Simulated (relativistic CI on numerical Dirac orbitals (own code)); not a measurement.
**Mt⁴²⁺: computed level list**

Calculated at this level of theory: Dirac-Coulomb-Breit CI, separate exchange-only KLI orbitals for each configuration, model QED (radiative potential, 1s self-energy scaled to tabulated hydrogen-like ionisation energies), unscaled Slater integrals (own radial code, finite nucleus).

CI space (outside the closed core [Kr] 4d10): 4f14 5s2 5p5, 4f14 5s 5p6, 4f14 5s2 5p4 5d, 4f14 5s2 5p4 5f, 4f14 5s 5p5 5d, 4f14 5s2 5p4 5g, 4f14 5s 5p5 5f, 4f14 5s2 5p3 5d 5f, 4f14 5s 5p5 5g, 4f14 5s2 5p4 6s, 4f13 5s2 5p6, 4f14 5p6 5d, 4f14 5s 5p4 5d2. Double excitations out of closed p, d and f shells are left out; levels of such configurations are missing from the list, as are those of other unlisted configurations, and high levels can miss mixing partners.

The lowest level is 4f14 5s2 5p5 2P°_3/2, with 100 % of that term; Hund's rules for 4f14 5s2 5p5 give 2P° with J = 3/2, in agreement.

| No. | Configuration | Term | J | E (eV) | % | Landé g | Lifetime (s) |
| --- | --- | --- | --- | --- | --- | --- | --- |
| 1 | 4f14 5s2 5p5 | 2P° | 3/2 | 0.000 | 100 | 1.329 |  |
| 2 | 4f14 5s2 5p4 5d | 4D | 3/2 | 151.989 | 34 | 1.186 | 1.36e-10 |
| 3 | 4f14 5s2 5p4 5d | 4D | 5/2 | 154.800 | 36 | 1.176 | 7.55e-11 |
| 4 | 4f14 5s2 5p4 5d | 4P | 1/2 | 155.095 | 50 | 1.713 | 1.27e-11 |
| 5 | 4f14 5s2 5p4 5d | 2F | 7/2 | 156.294 | 36 | 1.109 | 6.59e-03 |
| 6 | 4f14 5s2 5p4 5d | 2D | 3/2 | 164.116 | 66 | 0.833 | 1.32e-10 |
| 7 | 4f14 5s2 5p4 5d | 2F | 7/2 | 189.077 | 49 | 1.250 | 3.81e-06 |
| 8 | 4f14 5s2 5p4 5d | 4F | 9/2 | 190.030 | 67 | 1.257 | 4.47e-06 |
| 9 | 4f14 5s2 5p4 5d | 2P | 1/2 | 193.816 | 59 | 1.191 | 2.90e-12 |
| 10 | 4f14 5s2 5p4 5d | 2D | 5/2 | 201.287 | 55 | 1.211 | 1.68e-10 |
| 11 | 4f14 5s2 5p4 5d | 2P | 3/2 | 206.821 | 42 | 1.208 | 7.65e-13 |
| 12 | 4f14 5s2 5p4 5d | 2D | 5/2 | 210.452 | 60 | 1.185 | 5.39e-13 |
| 13 | 4f14 5s2 5p5 | 2P° | 1/2 | 216.856 | 100 | 0.658 | 7.12e-09 |
| 14 | 4f14 5s 5p6 | 2S | 1/2 | 326.468 | 90 | 1.999 | 3.31e-13 |
| 15 | 4f14 5s2 5p4 5d | 4D | 1/2 | 364.789 | 81 | 0.179 | 1.39e-11 |
| 16 | 4f14 5s2 5p4 5d | 4F | 3/2 | 369.034 | 34 | 0.932 | 5.95e-11 |
| 17 | 4f14 5s2 5p4 5d | 4F | 5/2 | 371.872 | 49 | 0.985 | 6.87e-12 |
| 18 | 4f14 5s2 5p4 5d | 2G | 7/2 | 372.887 | 59 | 1.006 | 1.32e-08 |
| 19 | 4f14 5s2 5p4 5d | 2D | 5/2 | 385.720 | 45 | 1.132 | 1.45e-13 |
| 20 | 4f14 5s2 5p4 5d | 2S | 1/2 | 386.049 | 33 | 1.781 | 1.05e-13 |
| 21 | 4f14 5s2 5p4 5d | 2P | 3/2 | 386.266 | 40 | 1.224 | 1.50e-13 |
| 22 | 4f14 5s2 5p4 5f | 2F° | 5/2 | 392.221 | 41 | 1.002 | 8.41e-13 |
| 23 | 4f14 5s2 5p4 5f | 2D° | 3/2 | 393.631 | 40 | 0.860 | 8.30e-13 |
| 24 | 4f14 5s2 5p4 5f | 4F° | 7/2 | 395.044 | 41 | 1.113 | 7.64e-13 |
| 25 | 4f14 5s2 5p4 5f | 4D° | 1/2 | 396.257 | 66 | 0.217 | 8.19e-13 |
| 26 | 4f14 5s2 5p4 5f | 2G° | 9/2 | 397.079 | 35 | 1.080 | 6.49e-13 |
| 27 | 4f14 5s2 5p4 5d | 4D | 7/2 | 403.693 | 46 | 1.305 | 9.28e-09 |
| 28 | 4f14 5s2 5p4 5f | 2G° | 9/2 | 403.834 | 51 | 1.188 | 9.19e-13 |
| 29 | 4f14 5s2 5p4 5f | 2F° | 5/2 | 404.109 | 58 | 0.943 | 7.43e-13 |
| 30 | 4f14 5s2 5p4 5f | 4G° | 11/2 | 404.957 | 67 | 1.210 | 8.45e-13 |
| 31 | 4f14 5s2 5p4 5d | 2P | 3/2 | 406.786 | 50 | 1.297 | 4.89e-11 |
| 32 | 4f14 5s2 5p4 5f | 2D° | 3/2 | 408.323 | 46 | 1.044 | 1.05e-12 |
| 33 | 4f14 5s2 5p4 5d | 2F | 5/2 | 408.395 | 46 | 1.128 | 6.60e-09 |
| 34 | 4f14 5s2 5p4 5d | 2G | 9/2 | 408.675 | 67 | 1.179 | 1.32e-08 |
| 35 | 4f14 5s2 5p4 5d | 2D | 5/2 | 410.913 | 51 | 1.270 | 1.44e-10 |
| 36 | 4f14 5s2 5p4 5f | 2F° | 7/2 | 412.235 | 57 | 1.115 | 9.76e-13 |
| 37 | 4f14 5s2 5p4 5f | 2D° | 5/2 | 414.032 | 46 | 1.050 | 9.55e-13 |
| 38 | 4f14 5s2 5p4 5d | 2F | 7/2 | 414.131 | 74 | 1.149 | 1.23e-08 |
| 39 | 4f14 5s2 5p4 5f | 2F° | 7/2 | 415.870 | 64 | 1.144 | 9.17e-13 |
| 40 | 4f14 5s2 5p4 5d | 2D | 3/2 | 428.865 | 65 | 0.880 | 4.62e-13 |
| 41 | 4f14 5s2 5p4 5d | 2P | 1/2 | 432.524 | 65 | 1.113 | 3.55e-13 |
| 42 | 4f14 5s 5p5 5d | 4P° | 1/2 | 477.968 | 90 | 2.404 | 4.12e-13 |
| 43 | 4f14 5s 5p5 5d | 4P° | 3/2 | 482.791 | 55 | 1.452 | 3.79e-13 |
| 44 | 4f14 5s2 5p4 6s | 4P | 5/2 | 484.318 | 68 | 1.468 | 8.83e-13 |
| 45 | 4f14 5s 5p5 5d | 4D° | 5/2 | 486.229 | 43 | 1.238 | 3.28e-13 |
| 46 | 4f14 5s 5p5 5d | 4F° | 7/2 | 486.814 | 47 | 1.208 | 3.52e-13 |
| 47 | 4f14 5s2 5p4 6s | 2P | 3/2 | 487.039 | 56 | 1.201 | 1.42e-13 |
| 48 | 4f14 5s2 5p4 6s | 2S | 1/2 | 493.475 | 65 | 2.003 | 2.71e-13 |
| 49 | 4f14 5s 5p5 5d | 2P° | 1/2 | 497.687 | 70 | 0.470 | 1.51e-13 |
| 50 | 4f14 5s 5p5 5d | 2F° | 5/2 | 498.825 | 62 | 0.977 | 1.52e-13 |
| 51 | 4f14 5s 5p5 5d | 2D° | 3/2 | 499.024 | 52 | 0.894 | 1.52e-13 |
| 52 | 4f14 5s 5p5 5d | 4F° | 9/2 | 516.045 | 99 | 1.327 | 3.69e-13 |
| 53 | 4f14 5s 5p5 5d | 2D° | 5/2 | 521.640 | 50 | 1.331 | 3.57e-13 |
| 54 | 4f14 5s 5p5 5d | 4D° | 7/2 | 523.763 | 60 | 1.313 | 3.81e-13 |
| 55 | 4f14 5s 5p5 5d | 2D° | 3/2 | 528.781 | 52 | 1.052 | 2.64e-13 |
| 56 | 4f14 5s 5p5 5d | 2F° | 7/2 | 533.822 | 73 | 1.181 | 1.63e-13 |
| 57 | 4f14 5s 5p5 5d | 2D° | 5/2 | 537.625 | 57 | 1.132 | 1.74e-13 |
| 58 | 4f14 5s2 5p3 5d 5f | 4I | 9/2 | 542.667 | 30 | 0.900 |  |
| 59 | 4f14 5s 5p5 5d | 2P° | 1/2 | 544.157 | 72 | 0.636 | 2.22e-13 |
| 60 | 4f14 5s2 5p3 5d 5f | 4H | 7/2 | 544.286 | 32 | 0.870 |  |
| 61 | 4f14 5s2 5p3 5d 5f | 4G | 5/2 | 547.545 | 50 | 0.607 |  |
| 62 | 4f14 5s2 5p3 5d 5f | 2I | 11/2 | 548.410 | 22 | 1.003 |  |
| 63 | 4f14 5s 5p5 5d | 2P° | 3/2 | 548.566 | 60 | 1.284 | 1.40e-13 |
| 64 | 4f14 5s2 5p3 5d 5f | 4F | 3/2 | 548.991 | 26 | 0.913 |  |
| 65 | 4f14 5s2 5p3 5d 5f | 4D | 1/2 | 549.114 | 44 | 0.319 |  |
| 66 | 4f14 5s2 5p3 5d 5f | 2F | 5/2 | 549.569 | 22 | 1.012 |  |
| 67 | 4f14 5s2 5p3 5d 5f | 2G | 7/2 | 551.233 | 21 | 1.034 |  |
| 68 | 4f14 5s2 5p3 5d 5f | 4G | 7/2 | 555.928 | 25 | 0.963 |  |
| 69 | 4f14 5s2 5p3 5d 5f | 4G | 5/2 | 556.138 | 28 | 0.887 |  |
| 70 | 4f14 5s2 5p3 5d 5f | 4F | 3/2 | 557.223 | 38 | 0.665 |  |

Energies count from the lowest computed level; ° marks odd parity; lifetimes are radiative, by E1, M1, E2, M2, E3 decay to levels of this space only; some are left blank where a channel outside the calculation adds to the decay or the decay crosses a small, uncertain gap.

The mean weight of the leading LS term, summed over parents, in these 70 levels is 53 %, and that of the leading jj configuration (from the same eigenvectors) 97 %, so jj coupling describes them better and the LS labels are nominal.

At this charge energies of transitions that change n are usually good to better than 1 %, and those within a shell (Δn = 0) to a few per cent.

LS names give the leading component of a level, which can be under half, so a name can repeat, a term be missing and a line seem to break the LS rules.

Run time: the run behind this needed 1 s on one thread of Arm Neoverse V2. The host was shared with other jobs, which can slow a run.
